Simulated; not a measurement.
Consider the formal exchange of groups at the Si–C bond: `O[SiH2]CCl` + `C=C(F)Cl` → `C=C(F)[SiH2]O` + `ClCCl`.

Isolated molecules relaxed with PBE0-D4/def2-TZVP; ΔE leaves out vibrations. CCSD(T)/CBS adds triple-zeta CCSD(T) − MP2 to the extrapolated MP2 energy (def2 sets, frozen cores). This one scheme is used for every species. Functionals use def2-TZVPP. Each species was taken in one conformer, which may not be the lowest.

```csv
level,ΔE (kcal/mol)
PBE,4.0
HF/def2-TZVPP,1.7
MP2/def2-TZVPP,4.0
SCS-MP2/def2-TZVPP,3.2
CCSD/def2-TZVPP,3.2
HF/def2-QZVPP,1.7
HF/CBS(def2),1.6
MP2/CBS(def2),3.6
```

**Question.** What does CCSD(T)/CBS give? (Best estimate.)

**Answer.** The program gave: +3.0 kcal/mol. The listed levels differ from it by 1.0, -1.3, 1.0, 0.2, 0.2, -1.3, -1.4, 0.6 kcal/mol.

Largest T1 diagnostic among the species: 0.012.

In def2-TZVPP, CCSD(T) changes the Hartree–Fock value by +1.7 kcal/mol (the triples alone add +0.2 kcal/mol) and MP2 changes it by +2.4 kcal/mol.

CCSD(T)/CBS has its own doubt, a few kJ/mol and more with outer-core shells, so smaller differences from it don't rank the levels.

Wall-clock times of runs on species here (5 to 10 atoms): PBE0-D4/def2-TZVPP single point (4 runs), 1.4 to 4 s each; PBE0-D4/def2-TZVP vibrational analysis (3 runs), 12 s to 2.3 min each. They ran on 2 to 4 threads of Arm Neoverse N1 or Arm Neoverse V1 (where recorded). Some hosts were shared with other jobs. The program was a development build.
